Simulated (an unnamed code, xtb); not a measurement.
## CH2GeTeZn: which of two structures lies lower

Structure X: a singlet given by its coordinates. Structure Y: a singlet given by its coordinates. Both are isolated molecules in the gas phase, relaxed with PBE0-D3(BJ)/def2-SVP.

X (Å):

```xyz
6

C    -1.1167   -1.3422    2.2638
Ge   -0.7878   -1.6354    0.2708
Te    0.1225   -4.0644    0.3912
Zn   -0.4735   -3.1501    2.6578
H    -0.5223   -0.4833    2.6221
H    -2.1820   -1.1121    2.4411
```

Close contacts (Å): C1–Ge2 2.04, C1–Zn4 1.96, Ge2–Te3 2.60, Te3–Zn4 2.52, C1–H5 1.10, C1–H6 1.10.

Y (Å):

```xyz
6

C    -1.6164   -1.9568    1.9014
Ge    0.0574   -2.9489    2.3983
Te   -0.3821   -0.4824    2.9519
Zn    1.2803   -2.5179    0.0668
H    -2.5222   -2.2125    2.4645
H    -1.8325   -1.6786    0.8638
```

Close contacts (Å): C1–Ge2 2.01, C1–Te3 2.19, Ge2–Te3 2.57, Ge2–Zn4 2.67, C1–H5 1.10, C1–H6 1.10.

Which of the two would you expect CCSD(T)/def2-SVP + ΔMP2/def2-TZVPP electronic energies to favour?

Structure X; the calculation gives E(Y) − E(X) = +11.1 kcal/mol.

Level by level:

| level | geometry | E(Y) − E(X) (kcal/mol) | departure from the last row (kcal/mol) | job, with rough time for the two |
| --- | --- | --- | --- | --- |
| GFN2-xTB | GFN2-xTB | −8.4 | −19.5 | optimisation |
| HF/STO-3G | GFN2-xTB | +56.3 | +45.2 | single point, 63 s |
| r2SCAN-D4/def2-SVP | GFN2-xTB | +19.0 | +7.9 | single point, 11 s |
| PBE0-D3(BJ)/def2-SVP | PBE0-D3(BJ)/def2-SVP | +17.1 | +6.0 | optimisation, 2.2 min |
| HF/def2-SVP | PBE0-D3(BJ)/def2-SVP | +20.1 | +9.0 | part of the CCSD(T) run |
| MP2/def2-SVP | PBE0-D3(BJ)/def2-SVP | +20.2 | +9.1 | part of the CCSD(T) run |
| CCSD(T)/def2-SVP | PBE0-D3(BJ)/def2-SVP | +17.9 | +6.8 | single point |
| CCSD(T)/def2-SVP + ΔMP2/def2-TZVPP | PBE0-D3(BJ)/def2-SVP | +11.1 |  | single point, 2.8 min |

GFN2-xTB puts the two in the other order. The largest departure from CCSD(T)/def2-SVP + ΔMP2/def2-TZVPP is that of HF/STO-3G, 45.2 kcal/mol. The last row adds to CCSD(T) the change of the MP2 difference between the two basis sets, here −6.8 kcal/mol, a large step that makes the value less sure.

With harmonic frequencies from PBE0-D3(BJ)/def2-SVP (ideal gas, rigid rotor, one conformer each, 298.15 K, 1 atm): on the last row, ΔE + ΔZPE = +11.5 kcal/mol. A mode under 50 cm⁻¹ makes harmonic enthalpies and free energies unreliable, so none is given.

The correlated steps freeze 19 core orbitals; the filled d shell of Ge and Te is correlated; the last core shell of Zn is correlated, in a basis made for valence electrons. Atoms past krypton carry core potentials in the def2 sets, other sets are all-electron and non-relativistic, and no spin–orbit term is included. Programs: unnamed code, xtb 6.7.1; the last row on 2 threads of Intel(R) Xeon(R) Processor @ 2.50GHz (Skylake/Cascade Lake) on a shared host.
